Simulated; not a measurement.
Program: an electronic-structure code. Geometries: PBE0-D4/def2-TZVP. ΔE: electronic, gas phase. CCSD(T)/CBS adds triple-zeta CCSD(T) − MP2 to the extrapolated MP2 energy (def2 sets, frozen cores). This one scheme is used for every species. Functionals use def2-TZVPP. One conformer a species, not always the lowest.

Consider the cleavage of the Si–Si bond: `O[Si](O)(F)[SiH2]F` + `C[SiH2]N` → `C[SiH2]N[SiH2]F` + `O[SiH](O)F`.

**Question.** Is it downhill or uphill in electronic energy at CCSD(T)/CBS, and by how much? (An estimate is asked.)

**Answer.** Computed: Downhill: ΔE = -1.13 eV.

**Question.** What do these levels give: r2SCAN-D4, PBE, HF/def2-TZVPP, SCS-MP2/def2-TZVPP, CCSD/def2-TZVPP, MP2/CBS(def2)? (Estimate.)

**Answer.** The calculation gave: r2SCAN-D4 -1.05, PBE -0.88, HF/def2-TZVPP -1.23, SCS-MP2/def2-TZVPP -1.22, CCSD/def2-TZVPP -1.15, MP2/CBS(def2) -1.21 eV.

Largest T1 diagnostic among the species: 0.012.

From PBE to PBE0 (25 % exact exchange), in def2-TZVPP and without D4, ΔE moves by −0.09 eV.

Wall times of runs on species here: CCSD(T)/def2-TZVPP single point (4 runs), 2.9 s to 6.1 min each. They ran on 2 to 4 threads of AMD EPYC 7R43 or Arm Neoverse V1 (where recorded), plus one NVIDIA H100 GPU for one of the runs. Some shared hosts and GPUs; development build.
